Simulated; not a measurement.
Question: All-electron atom: the actinium ion Ac3+ in [Rn]. Calculated with a radial shooting solver on a logarithmic mesh with Libxc functionals: Dirac Kohn-Sham, PBE, spin-unpolarised, spherical densities, finite nucleus; Fermi nuclear charge, rms radius 5.6697 fm. Some entries of the table are withheld. Estimate them.

| orbital | occ. | eigenvalue (hartree) | <r> (bohr) |
|---|---|---|---|
| 1s1/2 | 2 | -3924.054 | 0.01434 |
| 2s1/2 | 2 | -724.3656 | 0.05946 |
| 2p1/2 | 2 | -698.3163 | 0.04833 |
| 2p3/2 | 4 | -578.9007 | 0.05815 |
| 3s1/2 | 2 | -181.2051 | 0.1547 |
| 3p1/2 | 2 | -169.2475 | 0.1455 |
| 3p3/2 | 4 | -141.9814 | 0.1632 |
| 3d3/2 | 4 | -122.6020 | 0.1410 |
| 3d5/2 | 6 | -116.9757 | 0.1463 |
| 4s1/2 | 2 | -45.61692 | 0.3376 |
| 4p1/2 | 2 | (1) | 0.3365 |
| 4p3/2 | 4 | (2) | 0.3724 |
| 4d3/2 | 4 | -24.62437 | 0.3710 |
| 4d5/2 | 6 | -23.32926 | 0.3819 |
| 4f5/2 | 6 | (3) | 0.3761 |
| 4f7/2 | 8 | (4) | 0.3816 |
| 5s1/2 | 2 | -10.40515 | 0.7151 |
| 5p1/2 | 2 | (5) | 0.7479 |
| 5p3/2 | 4 | (6) | 0.8278 |
| 5d3/2 | 4 | (7) | 0.9442 |
| 5d5/2 | 6 | (8) | 0.9737 |
| 6s1/2 | 2 | -2.27167 | 1.592 |
| 6p1/2 | 2 | -1.70402 | 1.778 |
| 6p3/2 | 4 | -1.44546 | 1.984 |
| 6d3/2 | 0 | -0.78124 | (9) |
| 5f5/2 | 0 | (10) | 1.683 |
| 6d5/2 | 0 | -0.75667 | (11) |
| 5f7/2 | 0 | (12) | 1.721 |
| 7s1/2 | 0 | -0.74753 | 3.484 |
| 7p1/2 | 0 | -0.59521 | 3.967 |

Answer: 
(1) 4p1/2 eigenvalue (hartree): -40.26174
(2) 4p3/2 eigenvalue (hartree): -33.27754
(3) 4f5/2 eigenvalue (hartree): -11.99126
(4) 4f7/2 eigenvalue (hartree): -11.66507
(5) 5p1/2 eigenvalue (hartree): -8.38631
(6) 5p3/2 eigenvalue (hartree): -6.81960
(7) 5d3/2 eigenvalue (hartree): -3.86651
(8) 5d5/2 eigenvalue (hartree): -3.63938
(9) 6d3/2 <r> (bohr): 2.690
(10) 5f5/2 eigenvalue (hartree): -0.77457
(11) 6d5/2 <r> (bohr): 2.769
(12) 5f7/2 eigenvalue (hartree): -0.75551

The calculation behind this took 0.17 s on one thread of AMD EPYC 7R43. The host was shared, so the time is rough.
